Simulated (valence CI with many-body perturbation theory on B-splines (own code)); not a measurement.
# Forbidden lines of No61+

Level of theory: relativistic CI+MBPT: five valence electrons over a frozen Dirac-Fock core [Kr], a basis of 7 s, 7 p, 8 d, 6 f, 4 g, 1 h functions for each j, with the one-electron correlation potential Σ1, the two-electron term Σ2, the three-electron term Σ3, Breit, model QED; selected CI, second order for the rest (own B-spline code, finite nucleus).

No measured spectrum was set against this ion. As an estimate, large intervals hold to a few tenths of a per cent, small ones and those within an open d or f shell to about a per cent. The list stops below the first excitations out of the core. Only levels of the ground parity were solved; by the run's estimate the other parity begins above the list, which can be wrong where configurations are misplaced.

Lines 51 to 71 of 71 in falling wavelength, among levels below 1761600 cm⁻¹, chosen from the decays that carry over 1 % of a level's rate. Wavelengths and rates use the calculated energies. Electric multipoles are in the length gauge, E1 and E2 with the static RPA response of the core. S is in atomic units (e²a₀⁴ for E2 and M2, e²a₀⁶ for E3), for M1 in squared Bohr magnetons. Weak lines are less certain than strong ones. Lines between different terms over intervals too small for the method are left out, as are lines whose strength nearly cancels. The highest levels of a list are the least certain.

Levels are named by their leading jj configuration (3d3/2^4 stands for four electrons in 3d with j = 3/2), which in mixed levels can hold well under half, so a name can repeat and another be missing. Letters in brackets count levels of one name in rising energy.

```
λ vac (nm)                        Upper                        Lower  Type   A (s⁻¹)  S (a.u.)
     12.10  (4d3/2^2 4d5/2^3) J=9/2 [b]     (4d3/2^3 4d5/2^2) J=11/2    M1  2.06e+06  1.35e+00
     12.02  (4d3/2^3 4d5/2^2) J=5/2 [b]        (4d3/2^4 4d5/2) J=5/2    M1  9.13e+04  3.53e-02
     12.02  (4d3/2^3 4d5/2^2) J=5/2 [b]        (4d3/2^4 4d5/2) J=5/2    E2  2.61e+04  3.50e-03
     11.98  (4d3/2^2 4d5/2^3) J=7/2 [c]  (4d3/2^3 4d5/2^2) J=5/2 [b]    M1  1.01e+06  5.15e-01
     11.94  (4d3/2^2 4d5/2^3) J=9/2 [b]  (4d3/2^3 4d5/2^2) J=7/2 [a]    M1  1.61e+06  1.01e+00
     11.83  (4d3/2^2 4d5/2^3) J=3/2 [b]  (4d3/2^3 4d5/2^2) J=3/2 [a]    M1  9.38e+05  2.30e-01
     11.82  (4d3/2^2 4d5/2^3) J=5/2 [c]  (4d3/2^3 4d5/2^2) J=3/2 [a]    M1  1.78e+06  6.54e-01
     11.80  (4d3/2^2 4d5/2^3) J=7/2 [b]  (4d3/2^3 4d5/2^2) J=7/2 [a]    M1  1.42e+05  6.92e-02
     11.75  (4d3/2^3 4d5/2^2) J=7/2 [b]        (4d3/2^4 4d5/2) J=5/2    M1  1.90e+05  9.13e-02
     11.71  (4d3/2^2 4d5/2^3) J=7/2 [c]      (4d3/2^3 4d5/2^2) J=9/2    M1  2.27e+06  1.08e+00
     11.69  (4d3/2^2 4d5/2^3) J=5/2 [c]  (4d3/2^3 4d5/2^2) J=7/2 [a]    M1  3.54e+06  1.26e+00
     11.68      (4d3/2^3 4d5/2^2) J=1/2        (4d3/2^4 4d5/2) J=5/2    E2  2.11e+04  8.19e-04
     11.66  (4d3/2^2 4d5/2^3) J=9/2 [c]  (4d3/2^3 4d5/2^2) J=7/2 [b]    M1  2.50e+06  1.47e+00
     11.64  (4d3/2^2 4d5/2^3) J=3/2 [a]  (4d3/2^3 4d5/2^2) J=5/2 [a]    M1  4.40e+06  1.03e+00
     11.39  (4d3/2^2 4d5/2^3) J=1/2 [b]  (4d3/2^3 4d5/2^2) J=3/2 [a]    M1  3.46e+06  3.79e-01
     10.99  (4d3/2^2 4d5/2^3) J=3/2 [b]  (4d3/2^3 4d5/2^2) J=5/2 [a]    M1  1.41e+05  2.77e-02
     10.84  (4d3/2^2 4d5/2^3) J=9/2 [c]     (4d3/2^3 4d5/2^2) J=11/2    M1  4.44e+05  2.10e-01
     10.71  (4d3/2^2 4d5/2^3) J=9/2 [c]  (4d3/2^3 4d5/2^2) J=7/2 [a]    M1  1.34e+05  6.11e-02
     10.57  (4d3/2^3 4d5/2^2) J=3/2 [b]        (4d3/2^4 4d5/2) J=5/2    M1  5.17e+05  9.06e-02
     10.57  (4d3/2^3 4d5/2^2) J=3/2 [b]        (4d3/2^4 4d5/2) J=5/2    E2  1.68e+04  7.94e-04
     10.57  (4d3/2^2 4d5/2^3) J=7/2 [c]  (4d3/2^3 4d5/2^2) J=5/2 [a]    M1  7.29e+04  2.55e-02
```

The run behind this took 3 min on one thread of Arm Neoverse V2. The host was shared with other jobs, which can slow a run.
